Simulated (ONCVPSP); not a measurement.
Which change was made? (Ra, ONCV)

| Item | Value |
| --- | --- |
| Element | Ra |
| Generator | ONCVPSP 4.0.1 |
| Type | optimised norm-conserving Vanderbilt (ONCV) |
| Functional | PW91 |
| Relativity | fully relativistic |
| Frozen core | [Xe] 4f14 5d10 |
| Valence charge | 10 |
| Reference configuration | 6s2 6p6 7s1 (charge +1) |
| Partial waves | 6s+7s: rc 3.10 bohr, ncon 4, nbas 9, qcut 3.8 1/bohr, 2 projectors; 6p: rc 3.30 bohr, ncon 3, nbas 7, qcut 4.6 1/bohr, 2 projectors, debl 2.1 Ha; d scattering state at 0.04 Ha: rc 3.00 bohr, ncon 4, nbas 8, qcut 2.9 1/bohr, 2 projectors, debl 3 Ha |
| Local potential | polynomial inside 2.55 bohr (lpopt 4, dvloc0 -1 Ha) |
| Core correction | none |

Open shells are filled in proportion to 2j + 1.

In the d channel the program set the typed energies aside and used 0.050, 3.050 Ha (j = l + 1/2; the other j can differ).

Cutoffs, loose and tight: the cutoffs (Ha) at which the residual kinetic energy of the hardest occupied pseudo-wave falls to 1 and 0.1 mHa per electron. They do not see the model core or the augmentation charge, which bear on the density cutoff. Test errors are all-electron minus pseudo excitation energies from the reference, over the configurations 6s2 6p6 7s2; 6s2 6p6 7s0; 6s2 6p6 7s1.5; 6s2 6p6 7s0 7p1; variants that change the core or the reference have their own tests.

The base gives: outcome: generated, projector energies reset by the program; cutoff, loose: 4.5 Ha; cutoff, tight: 6.4 Ha; bound ghosts: none; GHOST(+) flags above zero: none; largest test error (meV): +8.7.

(1) After one change the result is: outcome: generated, projector energies reset by the program; cutoff, loose: 4.5 Ha; cutoff, tight: 5.5 Ha; bound ghosts: none; GHOST(+) flags above zero: none; largest test error (meV): +14. Which change was it?
A. s: qcut 5.5; p: qcut 6.6; d: qcut 4.2
B. s: qcut 3.3; p: qcut 3.9; d: qcut 2.5
C. s: qcut 4.5; p: qcut 5.4; d: qcut 3.4

Results:

(1) B. The others give: s: qcut 5.5; p: qcut 6.6; d: qcut 4.2 → outcome: generated, projector energies reset by the program; cutoff, loose: 8.3 Ha; cutoff, tight: 10 Ha; bound ghosts: none; GHOST(+) flags above zero: none; largest test error (meV): +4.5 | s: qcut 4.5; p: qcut 5.4; d: qcut 3.4 → outcome: generated, projector energies reset by the program; cutoff, loose: 6.8 Ha; cutoff, tight: 8.9 Ha; bound ghosts: none; GHOST(+) flags above zero: none; largest test error (meV): +5.0.

Timing: 4 timed runs behind this took 7.2 to 7.5 s of wall time each, on one thread (processor not recorded).
